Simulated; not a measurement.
`FC[SiH2][NH][AlH2]` + `N=C(N)O` → `N=C(O)[NH][AlH2]` + `N[SiH2]CF`  (ligand exchange at the Al–N bond)

Isolated molecules relaxed with PBE0-D4/def2-TZVP; ΔE leaves out vibrations. CBS: MP2 limit from def2 TZ/QZ plus the TZ coupled-cluster correction, frozen cores. DFT in def2-TZVPP. Each species was taken in one conformer, which may not be the lowest. Close contacts that the SMILES don't draw, and that count in the energies: Al···F 2.01 Å in `FC[SiH2][NH][AlH2]`.

`FC[SiH2][NH][AlH2]`:

Z-matrix (Å, degrees):
```
C
Si 1 1.920
F 1 1.456 2 106.7
H 1 1.091 2 114.0 3 -115.1
H 1 1.089 2 116.0 3 116.2
N 2 1.693 1 100.1 3 21.9
H 2 1.491 1 109.6 3 -99.6
H 2 1.491 1 105.9 3 145.4
Al 3 2.012 1 113.1 2 -36.4
H 6 1.008 2 118.6 1 -161.3
H 9 1.591 3 95.9 1 -83.4
H 9 1.587 3 105.1 1 152.3
```

`N=C(N)O`:

```xyz
8

N     0.490    0.503    1.180
C    -0.014    0.077    0.097
N    -0.141   -1.253   -0.173
O    -0.529    0.802   -0.930
H     0.449    1.513    1.262
H     0.390   -1.858    0.428
H    -0.211   -1.519   -1.139
H    -0.432    1.735   -0.724
```

`N=C(O)[NH][AlH2]`:

Cartesian coordinates in Å:
```
N -0.115 1.688 0.376
C -0.576 0.524 0.581
O -1.605 0.365 1.439
N -0.186 -0.684 0.048
Al 1.120 -1.028 -1.132
H 0.654 1.690 -0.285
H -1.810 1.251 1.761
H -0.750 -1.441 0.410
H 1.978 0.180 -1.674
H 1.289 -2.545 -1.525
```

`N[SiH2]CF`:

Z-matrix (Å, degrees):
```
Si
C 1 1.890
N 1 1.717 2 107.5
H 1 1.488 2 109.5 3 117.5
H 1 1.493 2 107.4 3 -125.3
F 2 1.398 1 109.1 3 59.0
H 2 1.095 1 111.5 3 -59.9
H 2 1.095 1 112.2 3 178.6
H 3 1.007 1 120.0 2 165.1
H 3 1.008 1 118.6 2 -53.5
```

```
             species  B2PLYP energy (Eh)
`FC[SiH2][NH][AlH2]`          -728.60893
           `N=C(N)O`          -225.17642
  `N=C(O)[NH][AlH2]`          -468.12116
         `N[SiH2]CF`          -485.65757
```

(1) Work out ΔE.

Largest T1 diagnostic among the species: 0.014.

Answers

(1) ΔE = (-468.12116) + (-485.65757) − (-728.60893) − (-225.17642) = 0.00662 Eh = +4.2 kcal/mol. CCSD(T)/CBS gives +5.4 kcal/mol.

From PBE to PBE0 (25 % exact exchange), in def2-TZVPP and without D4, ΔE moves by +0.9 kcal/mol. The D4 term adds +1.2 kcal/mol with B3LYP and +0.6 kcal/mol with PBE0; it sums over pairs of atoms, weighted by their polarisabilities, and B3LYP, whose exchange is more repulsive, gets the larger term.

B3LYP here is the variant with VWN-RPA as its local correlation; programs differ in this.

Wall-clock times of runs on species here (8 to 12 atoms): PBE0-D4/def2-TZVPP single point (4 runs), 1.9 to 3.6 s each on 2 to 4 threads; PBE0-D4/def2-TZVP relaxation (4 runs), 18 to 37 s each on 2 to 4 threads; CCSD(T)/def2-TZVPP single point (4 runs), 50 s to 2.9 min each on 2 to 4 threads; PBE0-D4/def2-TZVP vibrational analysis (2 runs), 64 s to 2.2 min each on 2 threads. They ran on Arm Neoverse V1 or Arm Neoverse V2. The hosts were shared, and the program was a development build.
